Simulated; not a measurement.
Reaction (redistribution): `CBB(N)Br` + `[NH2][AlH][Br]` → `CBBN` + `[NH2][Al]([Br])[Br]`

Program: an electronic-structure code. Geometries: PBE0-D4/def2-TZVP. ΔE: electronic, gas phase. CCSD(T)/CBS adds triple-zeta CCSD(T) − MP2 to the extrapolated MP2 energy (def2 sets, frozen cores). DFT in def2-TZVPP. HSE06 is defined as in plane-wave codes. For Br outer-core shells are correlated without core-valence functions, which leaves a few kJ/mol of doubt a bond. Scalar relativity is left out up to krypton. One conformer a species, not always the lowest.

`CBB(N)Br`:

Cartesian coordinates in Å:
```
C -0.208 -0.163 -1.779
B 0.129 0.686 -0.515
B 0.412 0.034 0.998
N -0.394 -0.271 2.080
Br 2.334 -0.341 1.163
H -1.293 -0.023 -1.921
H 0.251 0.212 -2.697
H -0.035 -1.237 -1.691
H 0.230 1.877 -0.654
H -0.040 -0.667 2.936
H -1.386 -0.107 2.080
```

`[NH2][AlH][Br]`:

```xyz
6

N    -0.949   -0.203    0.259
Al    0.720    0.258   -0.033
Br    1.709   -0.544   -1.898
H    -1.489    0.094    1.056
H    -1.497   -0.797   -0.341
H     1.506    1.191    0.956
```

`CBBN`:

Z-matrix (Å, degrees):
```
C
B 1 1.563
H 1 1.094 2 113.6
H 1 1.103 2 104.6 3 -113.8
H 1 1.092 2 116.1 3 128.9
B 2 1.676 1 124.6 3 -149.5
H 2 1.207 1 115.9 3 37.2
N 6 1.393 2 126.8 1 94.1
H 6 1.209 2 117.6 1 -85.9
H 8 1.006 6 123.0 2 179.6
H 8 1.006 6 124.0 2 0.3
```

`[NH2][Al]([Br])[Br]`:

Cartesian coordinates in Å:
```
N 0.721 0.653 0.412
Al -0.472 -0.428 -0.270
Br -2.511 -0.561 0.651
Br 0.045 -1.673 -2.059
H 0.562 1.242 1.213
H 1.655 0.767 0.054
```

Task: Is it downhill or uphill in electronic energy at CCSD(T)/CBS, and by how much? (Best estimate.)

Result: the program gave: Downhill: ΔE = -66.9 kJ/mol.

Task: What do these levels give: revPBE-D4, BLYP-D4, B97M-V, PBE0-D4, r2SCANh, r2SCAN0, HSE06, BHLYP, RPA@PBE/def2-TZVPP, CCSD/def2-SVP, HF/def2-QZVPP, MP2/def2-QZVPP? (An estimate is asked.)

Result: Computed: revPBE-D4 -58.0, BLYP-D4 -60.8, B97M-V -56.2, PBE0-D4 -64.6, r2SCANh -67.2, r2SCAN0 -68.6, HSE06 -65.5, BHLYP -71.7, RPA@PBE/def2-TZVPP -60.9, CCSD/def2-SVP -64.3, HF/def2-QZVPP -76.8, MP2/def2-QZVPP -66.1 kJ/mol.

Task: What do rigid-rotor, harmonic-oscillator terms from PBE0-D4/def2-TZVP frequencies (298.15 K, 1 bar) make of the CCSD(T)/CBS value? (Estimate.)

Result: The calculation gave: ΔZPE = +5.2 kJ/mol, ΔH = -61.2 kJ/mol, ΔS = -3 J/(mol·K), ΔG = -60.2 kJ/mol.

Largest T1 diagnostic among the species: 0.012.

In def2-TZVPP, CCSD(T) changes the Hartree–Fock value by +11.8 kJ/mol (the triples alone add +2.6 kJ/mol) and MP2 changes it by +11.8 kJ/mol. At CCSD(T), def2-SVP lies +5.2 kJ/mol from the extrapolated value and def2-TZVPP +2.2 kJ/mol.

Wall-clock times of runs on species here (6 to 11 atoms): revPBE-D4/def2-TZVPP single point (4 runs), 1.9 to 9.7 s each; PBE-D4/def2-TZVPP single point (4 runs), 2.2 to 11 s each; CCSD(T)/def2-SVP single point (4 runs), 2.6 to 24 s each; B97M-V/def2-TZVPP single point (4 runs), 10 to 20 s each; PBE0-D4/def2-TZVP relaxation (4 runs), 21 s to 2 min each; PBE0-D4/def2-TZVP vibrational analysis (4 runs), 80 s to 3.3 min each. They ran on 2 to 4 threads of various AMD EPYC and Arm Neoverse processors (where recorded). Some hosts were shared, so the times are rough. The program was a development build.
